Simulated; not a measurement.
C2H10BN can be A, `C[BH-](C)[NH3+]`, or B, `[BH3-][NH+](C)C`.

Gas-phase electronic energies from the program, PBE0-D4/def2-TZVP geometries. CBS: MP2 limit from def2 TZ/QZ plus the TZ coupled-cluster correction, frozen cores. DFT in def2-TZVPP. B3LYP here is the variant with VWN-RPA as its local correlation; programs differ in this. Each species was taken in one conformer, which may not be the lowest.

Problem. Which isomer does CCSD(T)/CBS put lower? Give the gap. (Estimate.)

Solution. The calculation gave: A, by 22.8 kcal/mol.

Problem. Give E(B) − E(A) in kcal/mol with B2PLYP, BLYP-D4, B3LYP, CCSD(T)/def2-TZVPP, MP2/def2-TZVPP, HF/def2-TZVPP, PBE-D4. (Best estimate.)

Solution. The calculation gave: B2PLYP 22.6, BLYP-D4 22.0, B3LYP 22.5, CCSD(T)/def2-TZVPP 22.1, MP2/def2-TZVPP 23.3, HF/def2-TZVPP 20.6, PBE-D4 23.4. None reverses the order clearly.

Problem. Does the order hold for the free energy at 298.15 K (harmonic terms from PBE0-D4)? (Estimate.)

Solution. The calculation gave: Yes: G(B) − G(A) = +23.4 kcal/mol, for one conformer each.

Largest T1 diagnostic: 0.009.

Leaving LDA and LC-ωPBE aside and taking each functional with its dispersion term where it has one, the values, not all of them listed here, spread over 3.6 kcal/mol, from ωB97X-V to B97M-V. LDA lies −2.0 kcal/mol from PBE without D4. At CCSD(T), def2-SVP lies −2.3 kcal/mol from the extrapolated value and def2-TZVPP −0.7 kcal/mol.

Wall times of runs on species here (14 atoms): BLYP-D4/def2-TZVPP single point (2 runs), 1.9 to 2.3 s each; PBE-D4/def2-TZVPP single point (2 runs), 2.4 to 2.8 s each; B97M-V/def2-TZVPP single point (2 runs), 7.5 to 9.5 s each; CCSD(T)/def2-TZVPP single point (2 runs), 2.3 to 2.6 min each. They ran on 4 threads of Arm Neoverse V1. The hosts were shared, and the program was a development build.
